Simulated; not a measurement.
Reactions of `C[N](C)[GaH][BH]Br`.

Calculated with an electronic-structure code (gas phase, PBE0-D4/def2-TZVP geometries, no zero-point term in ΔE). CBS: MP2 limit from def2 TZ/QZ plus the TZ coupled-cluster correction, frozen cores. This one scheme is used for every species, atoms too. DFT in def2-TZVPP. No spin–orbit coupling; open shells (•) take unrestricted orbitals. Spin–orbit coupling would lower the free atoms: a little for B, C; clearly for Br, Ga. Bonds to Br, Ga are less sure, by a few kJ/mol each and by 10 to 20 or more in all where they break to atoms, as the def2 sets lack core-valence functions. Scalar relativity is left out up to krypton. Each species was taken in one conformer, which may not be the lowest.

| reaction | CCSD(T)/CBS(def2) (eV) |
| --- | --- |
| `C[N](C)[GaH][BH]Br` + NH₃ → `NBBr` + `C[N](C)[GaH2]` | -1.52 |
| `C[N](C)[GaH][BH]Br` + HCl → `ClBBr` + `C[N](C)[GaH2]` | -1.00 |
| `C[N](C)[GaH][BH]Br` + CH₃NH₂ → `CNBBr` + `C[N](C)[GaH2]` | -1.66 |
| `C[N](C)[GaH][BH]Br` + HBr → `C[N](C)[GaH][Br]` + `BBr` | ? |
| `C[N](C)[GaH][BH]Br` + HBr → `BrBBr` + `C[N](C)[GaH2]` | -0.93 |
| `C[N](C)[GaH][BH]Br` → `[BH]Br`• + `C[N](C)[GaH]`• | ? |
| `C[N](C)[GaH][BH]Br` + H₂ → `C[N](C)[GaH2]` + `BBr` | -0.29 |
| `C[N](C)[GaH][BH]Br` → B• + Br• + 2 C• + Ga• + 8 H• + N• | 49.39 |
| `C[N](C)[GaH][BH]Br` + CH₃OH → `OCBBr` + `C[N](C)[GaH2]` | ? |

Problem. Fill in the missing values. (An estimate is asked.)

Solution. The calculation gave: `C[N](C)[GaH][BH]Br` + HBr → `C[N](C)[GaH][Br]` + `BBr`: -1.54 eV; `C[N](C)[GaH][BH]Br` → `[BH]Br`• + `C[N](C)[GaH]`•: +3.58 eV; `C[N](C)[GaH][BH]Br` + CH₃OH → `OCBBr` + `C[N](C)[GaH2]`: -0.20 eV.

Largest T1 diagnostic: 0.016, for `C[N](C)[GaH]`•.

Wall-clock times of runs on species here (2 to 14 atoms): PBE0-D4/def2-TZVPP single point (17 runs), 0.05 to 13 s each on 2 to 4 threads, plus one NVIDIA H100 GPU for 2 of the runs; PBE0-D4/def2-TZVP vibrational analysis (15 runs), 0.15 s to 3.4 min each on 2 to 4 threads, plus one NVIDIA H100 GPU for one of the runs. They ran on various AMD EPYC and Arm Neoverse processors (where recorded). Some hosts and some GPUs were shared with other jobs. The program was a development build.
